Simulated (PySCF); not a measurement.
Isomers of C8H16N2.

All values: PBE0/pcSseg-1 (PySCF) at GFN2-xTB geometries, gas phase, one conformer each.

Problem. Rank by HOMO–LUMO gap, highest first.
A. `[CH3:1][CH2:2]/[CH:3]=[N:4]/[N:5]=[C:6]([CH2:7][CH3:8])[CH2:9][CH3:10]` with C1–C2–C3–N4 119°, C3–N4–N5–C6 -97°, N5–C6–C7–C8 91°, N5–C6–C9–C10 102°
B. `[CH3:1][NH:2]/[N:3]=[C:4](\[CH:5]([CH3:6])[CH3:7])[CH:8]1[CH2:9][CH2:10]1` with C1–N2–N3–C4 160°, N3–C4–C5–C6 122°, N3–C4–C8–C9 19°
C. `[CH3:1][C:2]([CH3:3])([CH3:4])/[CH:5]=[N:6]/[NH:7][CH:8]1[CH2:9][CH2:10]1` with C5–N6–N7–C8 -16°, N6–N7–C8–C9 -140°
D. `[CH2:1]=[CH:2]/[C:3](=[N:4]\[NH2:5])[C:6]([CH3:7])([CH3:8])[CH2:9][CH3:10]` with C1–C2–C3–N4 45°, C3–N4–N5–H 21° and 154°, C2–C3–C6–C7 -93°, C3–C6–C9–C10 -65°
E. `[CH3:1][CH2:2][NH:3][N:4]=[C:5]1[CH2:6][CH2:7][CH2:8][CH2:9][CH2:10]1` with C1–C2–N3–N4 -79°, C2–N3–N4–C5 158°, N4–C5–C6–C7 -126°, C5–C6–C7–C8 -55°, C6–C7–C8–C9 59°, C7–C8–C9–C10 -59°
F. `[CH3:1][N:2]([CH:3]1[CH2:4][CH2:5]1)[N:6]1[CH2:7][CH2:8][CH2:9][CH2:10]1` with C1–N2–C3–C4 -94°, C1–N2–N6–C7 -47°, N2–C3–C4–C5 -107°, N2–N6–C7–C8 172°, N6–C7–C8–C9 -19°, C7–C8–C9–C10 -7°

Solution. F (7.39 eV), C (6.82 eV), A (6.65 eV), E (6.41 eV), B (6.25 eV), D (5.55 eV).

Problem. Rank by the highest IAO charge on any atom, highest value first.
A. `[CH2:1]=[CH:2]/[C:3](=[N:4]\[NH2:5])[C:6]([CH3:7])([CH3:8])[CH2:9][CH3:10]` with C1–C2–C3–N4 45°, C3–N4–N5–H 21° and 154°, C2–C3–C6–C7 -93°, C3–C6–C9–C10 -65°
B. `[CH3:1][CH2:2]/[CH:3]=[N:4]\[N:5]([CH3:6])[CH:7]1[CH2:8][CH2:9][CH2:10]1` with C1–C2–C3–N4 -166°, C3–N4–N5–C6 16°, N4–N5–C7–C8 35°, N5–C7–C8–C9 -135°, C7–C8–C9–C10 14°, C8–C9–C10–C7 -14°, N5–C7–C10–C9 134°
C. `[CH3:1][NH:2]/[N:3]=[C:4](\[CH:5]([CH3:6])[CH3:7])[CH:8]1[CH2:9][CH2:10]1` with C1–N2–N3–C4 160°, N3–C4–C5–C6 122°, N3–C4–C8–C9 19°

Solution. A (+0.277 e), C (+0.224 e), B (+0.161 e).

Problem. Rank by dipole moment, highest first.
A. `[CH3:1][N:2]([CH:3]1[CH2:4][CH2:5]1)[N:6]1[CH2:7][CH2:8][CH2:9][CH2:10]1` with C1–N2–C3–C4 -94°, C1–N2–N6–C7 -47°, N2–C3–C4–C5 -107°, N2–N6–C7–C8 172°, N6–C7–C8–C9 -19°, C7–C8–C9–C10 -7°
B. `[CH3:1][CH2:2][NH:3][N:4]=[C:5]1[CH2:6][CH2:7][CH2:8][CH2:9][CH2:10]1` with C1–C2–N3–N4 -79°, C2–N3–N4–C5 158°, N4–C5–C6–C7 -126°, C5–C6–C7–C8 -55°, C6–C7–C8–C9 59°, C7–C8–C9–C10 -59°
C. `[CH2:1]=[CH:2][CH2:3][N:4]([CH3:5])[N:6]1[CH2:7][CH2:8][CH2:9][CH2:10]1` with C1–C2–C3–N4 136°, C2–C3–N4–C5 -70°, C3–N4–N6–C7 162°, N4–N6–C7–C8 158°, N6–C7–C8–C9 -44°, C7–C8–C9–C10 34°, C8–C9–C10–N6 -13°
D. `[CH2:1]=[CH:2][N:3]1[CH2:4][CH2:5][CH2:6][N:7]1[CH2:8][CH2:9][CH3:10]` with C1–C2–N3–C4 25°, C6–N7–C8–C9 84°, N7–C8–C9–C10 174°, C2–N3–C4–C5 143°, N3–C4–C5–C6 -19°, C4–C5–C6–N7 33°, C5–C6–N7–C8 87°
E. `[CH3:1][N:2]1[CH2:3][C@@H:4]([C:5]([CH3:6])([CH3:7])[CH3:8])[CH:9]=[N:10]1` with C1–N2–C3–C4 -156°, N2–C3–C4–C5 -108°, C3–C4–C9–N10 -7°, C1–N2–N10–C9 153°

Solution. D (2.37 D), E (2.02 D), B (1.84 D), A (1.03 D), C (0.71 D).

All values together:

```csv
SMILES,μ (D),HOMO (eV),LUMO (eV),lowest IAO charge (e),highest IAO charge (e),lowest Hirshfeld charge (e),highest Hirshfeld charge (e)
CN1C[C@@H](C(C)(C)C)C=N1,2.02,-5.69,0.38,-0.419 (C),+0.167 (H),-0.124 (C),+0.050 (H)
C=CN1CCCN1CCC,2.37,-5.42,1.20,-0.446 (C),+0.159 (H),-0.176 (C),+0.048 (H)
C=CCN(C)N1CCCC1,0.71,-5.24,0.37,-0.324 (C),+0.156 (H),-0.104 (C),+0.045 (H)
CC(C)(C)/C=N/NC1CC1,1.94,-6.08,0.73,-0.415 (C),+0.270 (H),-0.127 (C),+0.122 (H)
CC/C=N/N=C(CC)CC,1.96,-6.55,0.10,-0.417 (C),+0.154 (H),-0.115 (C),+0.079 (C)
CN(C1CC1)N1CCCC1,1.03,-6.01,1.38,-0.318 (C),+0.158 (H),-0.097 (C),+0.046 (H)
CN/N=C(\C(C)C)C1CC1,1.81,-5.60,0.64,-0.414 (C),+0.224 (H),-0.118 (C),+0.106 (H)
CN1CCC(C(C)(C)C)=N1,1.85,-5.55,0.64,-0.415 (C),+0.166 (H),-0.125 (C),+0.054 (C)
C=CN(C)N1CCCCC1,2.06,-5.62,1.19,-0.443 (C),+0.159 (H),-0.173 (C),+0.048 (H)
CCNN=C1CCCCC1,1.84,-5.81,0.60,-0.438 (C),+0.219 (H),-0.128 (C),+0.105 (H)
CC/C=N\N(C)C1CCC1,1.94,-5.69,0.64,-0.413 (C),+0.161 (H),-0.115 (C),+0.050 (H)
C=C/C(=N\N)C(C)(C)CC,1.82,-6.20,-0.64,-0.419 (C),+0.277 (H),-0.158 (N),+0.127 (H)
```

Conformers: `[CH3:1][N:2]1[CH2:3][C@@H:4]([C:5]([CH3:6])([CH3:7])[CH3:8])[CH:9]=[N:10]1` with C1–N2–C3–C4 -156°, N2–C3–C4–C5 -108°, C3–C4–C9–N10 -7°, C1–N2–N10–C9 153°; `[CH2:1]=[CH:2][N:3]1[CH2:4][CH2:5][CH2:6][N:7]1[CH2:8][CH2:9][CH3:10]` with C1–C2–N3–C4 25°, C6–N7–C8–C9 84°, N7–C8–C9–C10 174°, C2–N3–C4–C5 143°, N3–C4–C5–C6 -19°, C4–C5–C6–N7 33°, C5–C6–N7–C8 87°; `[CH2:1]=[CH:2][CH2:3][N:4]([CH3:5])[N:6]1[CH2:7][CH2:8][CH2:9][CH2:10]1` with C1–C2–C3–N4 136°, C2–C3–N4–C5 -70°, C3–N4–N6–C7 162°, N4–N6–C7–C8 158°, N6–C7–C8–C9 -44°, C7–C8–C9–C10 34°, C8–C9–C10–N6 -13°; `[CH3:1][C:2]([CH3:3])([CH3:4])/[CH:5]=[N:6]/[NH:7][CH:8]1[CH2:9][CH2:10]1` with C5–N6–N7–C8 -16°, N6–N7–C8–C9 -140°; `[CH3:1][CH2:2]/[CH:3]=[N:4]/[N:5]=[C:6]([CH2:7][CH3:8])[CH2:9][CH3:10]` with C1–C2–C3–N4 119°, C3–N4–N5–C6 -97°, N5–C6–C7–C8 91°, N5–C6–C9–C10 102°; `[CH3:1][N:2]([CH:3]1[CH2:4][CH2:5]1)[N:6]1[CH2:7][CH2:8][CH2:9][CH2:10]1` with C1–N2–C3–C4 -94°, C1–N2–N6–C7 -47°, N2–C3–C4–C5 -107°, N2–N6–C7–C8 172°, N6–C7–C8–C9 -19°, C7–C8–C9–C10 -7°; `[CH3:1][NH:2]/[N:3]=[C:4](\[CH:5]([CH3:6])[CH3:7])[CH:8]1[CH2:9][CH2:10]1` with C1–N2–N3–C4 160°, N3–C4–C5–C6 122°, N3–C4–C8–C9 19°; `[CH3:1][N:2]1[CH2:3][CH2:4][C:5]([C:6]([CH3:7])([CH3:8])[CH3:9])=[N:10]1` with C1–N2–C3–C4 -154°, N2–C3–C4–C5 15°, C3–C4–C5–C6 173°, C1–N2–N10–C5 151°; `[CH2:1]=[CH:2][N:3]([CH3:4])[N:5]1[CH2:6][CH2:7][CH2:8][CH2:9][CH2:10]1` with C1–C2–N3–C4 -11°, C2–N3–N5–C6 92°, N3–N5–C6–C7 -165°, N5–C6–C7–C8 -58°, C6–C7–C8–C9 55°, C7–C8–C9–C10 -56°; `[CH3:1][CH2:2][NH:3][N:4]=[C:5]1[CH2:6][CH2:7][CH2:8][CH2:9][CH2:10]1` with C1–C2–N3–N4 -79°, C2–N3–N4–C5 158°, N4–C5–C6–C7 -126°, C5–C6–C7–C8 -55°, C6–C7–C8–C9 59°, C7–C8–C9–C10 -59°; `[CH3:1][CH2:2]/[CH:3]=[N:4]\[N:5]([CH3:6])[CH:7]1[CH2:8][CH2:9][CH2:10]1` with C1–C2–C3–N4 -166°, C3–N4–N5–C6 16°, N4–N5–C7–C8 35°, N5–C7–C8–C9 -135°, C7–C8–C9–C10 14°, C8–C9–C10–C7 -14°, N5–C7–C10–C9 134°; `[CH2:1]=[CH:2]/[C:3](=[N:4]\[NH2:5])[C:6]([CH3:7])([CH3:8])[CH2:9][CH3:10]` with C1–C2–C3–N4 45°, C3–N4–N5–H 21° and 154°, C2–C3–C6–C7 -93°, C3–C6–C9–C10 -65°.

Cost: 12 timed runs behind this (PBE0/pcSseg-1 NMR shielding; inputs of 26 atoms) needed 37 s to 3.8 min of wall time each (median 2.1 min), on one thread of AMD EPYC 9R45 or Arm Neoverse V2 (where recorded). Some hosts were shared, so the times are rough.
